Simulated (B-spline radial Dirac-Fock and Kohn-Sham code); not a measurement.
**Form factor and incoherent scattering function of Li²⁺**

System: Li²⁺ in the configuration 1s1.

The computed values come from a radial B-spline solver: Dirac-Fock orbitals of the configuration average with a finite nucleus. f₀ is the Fourier transform of the spherical electron density, S the Waller-Hartree incoherent function, and s = sin θ/λ.

```
s (Å⁻¹)     f₀      S
      0  1.000  0.000
   0.07  0.988  0.024
   0.09  0.980  0.039
   0.11  0.971  0.057
   0.13  0.960  0.079
   0.16  0.940  0.116
    0.2  0.909  0.175
   0.25  0.863  0.256
   0.31  0.800  0.360
   0.39  0.710  0.496
   0.48  0.608  0.631
    0.6  0.481  0.769
   0.74  0.358  0.872
   0.93  0.235  0.945
   1.15  0.145  0.979
   1.43  0.081  0.993
   1.77  0.043  0.998
    2.2  0.021  1.000
   2.74  0.010  1.000
    3.4  0.004  1.000
   4.23  0.002  1.000
   5.25  0.001  1.000
   6.52  0.000  1.000
```

f₀ starts at the number of electrons, 1, and has fallen to half at s ≈ 0.58 Å⁻¹. The sum of ⟨r²⟩ over the electrons is 0.3332 bohr².
